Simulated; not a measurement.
Neutral seaborgium, 106 electrons, occupied as [Hg] 5f14 6p4 6d6 7s2 (not the ground configuration). Method: scalar-relativistic Kohn-Sham, PBE, spin-unpolarised, spherical densities, finite nucleus; Fermi nuclear charge, rms radius 5.97 fm (estimated from 0.836 A^(1/3) + 0.57 fm); computed with a radial shooting solver on a logarithmic mesh with Libxc functionals.

Normalised radial functions P(r) = r R(r), r in bohr:

| r | 6s | 5f |
|---|---|---|
| 0.001661 | 0.1466 | 0.0000 |
| 0.002269 | 0.1622 | 0.0000 |
| 0.003125 | 0.1719 | 0.0000 |
| 0.00427 | 0.1695 | 0.0000 |
| 0.005833 | 0.1480 | 0.0001 |
| 0.007969 | 0.0995 | 0.0002 |
| 0.01097 | 0.0167 | 0.0005 |
| 0.01499 | -0.0907 | 0.0016 |
| 0.02048 | -0.1973 | 0.0046 |
| 0.02821 | -0.2483 | 0.0132 |
| 0.03853 | -0.1719 | 0.0346 |
| 0.05264 | 0.0490 | 0.0840 |
| 0.07192 | 0.2946 | 0.1837 |
| 0.09904 | 0.2993 | 0.3544 |
| 0.1353 | -0.0754 | 0.5544 |
| 0.1848 | -0.4579 | 0.6582 |
| 0.2525 | -0.2263 | 0.4709 |
| 0.3478 | 0.4915 | -0.1038 |
| 0.4751 | 0.5660 | -0.7939 |
| 0.6491 | -0.3298 | -1.1776 |
| 0.8867 | -1.1181 | -1.0726 |
| 1.221 | -1.0160 | -0.6817 |
| 1.668 | -0.4789 | -0.3197 |
| 2.279 | -0.1229 | -0.1083 |
| 3.139 | -0.0149 | -0.0241 |
| 4.288 | -0.0008 | -0.0034 |
| 5.858 | 0.0000 | -0.0002 |
| 8.003 | 0.0000 | 0.0000 |

6s: eigenvalue -94.970 eV, 5 radial nodes at r = 0.0116, 0.0497, 0.129, 0.280, 0.589 bohr, <r> = 1.07 bohr, 90 % of the charge inside 1.52 bohr. 5f: eigenvalue -34.686 eV, 1 radial node at r = 0.332 bohr, <r> = 0.854 bohr, 90 % of the charge inside 1.31 bohr.

The calculation behind this needed 0.21 s of wall time on one thread (processor not recorded).
